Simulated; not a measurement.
C2H6GeSi can be A, `[SiH3]C#[C][GeH3]`, or B, `C#C[SiH2][GeH3]`.

Program: an electronic-structure code. Geometries: PBE0-D4/def2-TZVP. ΔE: electronic, gas phase. CCSD(T)/CBS is the MP2 limit (def2-TZVPP, def2-QZVPP) plus CCSD(T) − MP2 in def2-TZVPP, frozen cores. DFT in def2-TZVPP. For Ge outer-core shells are correlated without core-valence functions, which leaves a few kJ/mol of doubt a bond. Scalar relativity is left out up to krypton.

Q: Which is lower in electronic energy at CCSD(T)/CBS, and by how much? (Estimate.)

A: The calculation gave: A, by 0.2 kcal/mol. So small a gap doesn't settle the order.

Q: Give E(B) − E(A) in kcal/mol with CCSD(T)/def2-SVP, r2SCAN-D4, PBE0-D4, MP2/def2-TZVPP, BLYP-D4, ωB97M-V, CCSD(T)/def2-TZVPP. (Estimate.)

A: the program gave: CCSD(T)/def2-SVP 1.9, r2SCAN-D4 -1.0, PBE0-D4 -1.8, MP2/def2-TZVPP 2.4, BLYP-D4 -0.9, ωB97M-V 0.1, CCSD(T)/def2-TZVPP 1.3. The order is the other way round with r2SCAN-D4, PBE0-D4, BLYP-D4.

Largest T1 diagnostic: 0.013.

Leaving LDA and LC-ωPBE aside and taking each functional with its dispersion term where it has one, the values, not all of them listed here, spread over 3.6 kcal/mol, from PBE-D4 to B2PLYP. In def2-TZVPP, CCSD(T) changes the Hartree–Fock value by −2.2 kcal/mol (the triples alone add −0.1 kcal/mol) and MP2 changes it by −1.2 kcal/mol.

Wall-clock times of runs on species here (10 atoms): BLYP-D4/def2-TZVPP single point (2 runs), 0.65 to 2 s each; CCSD(T)/def2-TZVPP single point (2 runs), 29 s to 3.1 min each. They ran on 4 threads of AMD EPYC 9R45 or Arm Neoverse N1 (where recorded). Some hosts were shared, so the times are rough. The program was a development build.
